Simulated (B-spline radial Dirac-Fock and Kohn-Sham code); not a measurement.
# X-ray form factors of darmstadtium in several charge states

These are calculated numbers from a radial atomic solver; the model is configuration-average Dirac-Fock orbitals.

Configurations: Ds⁹⁹⁺ [Ne] 3s1; Ds¹⁰²⁺ [He] 2s2 2p4; Ds¹⁰³⁺ [He] 2s2 2p3; Ds¹⁰⁴⁺ [He] 2s2 2p2; Ds¹⁰⁵⁺ [He] 2s2 2p1; Ds¹⁰⁸⁺ 1s2. The first column is f₀ of Ds⁹⁹⁺, the others are differences from it.

| s (Å⁻¹) | Ds⁹⁹⁺ | Δ Ds¹⁰²⁺ | Δ Ds¹⁰³⁺ | Δ Ds¹⁰⁴⁺ | Δ Ds¹⁰⁵⁺ | Δ Ds¹⁰⁸⁺ |
| --- | --- | --- | --- | --- | --- | --- |
| 0 | 11.000 | -3.000 | -4.000 | -5.000 | -6.000 | -9.000 |
| 0.05 | 10.999 | -3.000 | -4.000 | -5.000 | -6.000 | -8.999 |
| 0.1 | 10.998 | -2.999 | -3.999 | -4.998 | -5.998 | -8.998 |
| 0.15 | 10.995 | -2.997 | -3.997 | -4.997 | -5.996 | -8.995 |
| 0.2 | 10.991 | -2.995 | -3.994 | -4.994 | -5.993 | -8.991 |
| 0.25 | 10.987 | -2.992 | -3.991 | -4.990 | -5.989 | -8.987 |
| 0.3 | 10.981 | -2.989 | -3.988 | -4.986 | -5.985 | -8.981 |
| 0.35 | 10.974 | -2.985 | -3.983 | -4.981 | -5.979 | -8.974 |
| 0.4 | 10.966 | -2.980 | -3.978 | -4.975 | -5.973 | -8.966 |
| 0.45 | 10.956 | -2.975 | -3.972 | -4.969 | -5.966 | -8.957 |
| 0.5 | 10.946 | -2.969 | -3.965 | -4.962 | -5.958 | -8.947 |
| 0.6 | 10.923 | -2.956 | -3.950 | -4.945 | -5.940 | -8.924 |
| 0.7 | 10.895 | -2.940 | -3.933 | -4.925 | -5.918 | -8.896 |
| 0.8 | 10.864 | -2.923 | -3.913 | -4.903 | -5.893 | -8.865 |
| 0.9 | 10.828 | -2.903 | -3.890 | -4.878 | -5.866 | -8.830 |
| 1 | 10.789 | -2.880 | -3.865 | -4.850 | -5.835 | -8.791 |
| 1.1 | 10.746 | -2.856 | -3.838 | -4.819 | -5.801 | -8.748 |
| 1.2 | 10.699 | -2.830 | -3.808 | -4.786 | -5.765 | -8.702 |
| 1.4 | 10.595 | -2.773 | -3.743 | -4.713 | -5.685 | -8.599 |
| 1.6 | 10.478 | -2.709 | -3.670 | -4.632 | -5.594 | -8.483 |
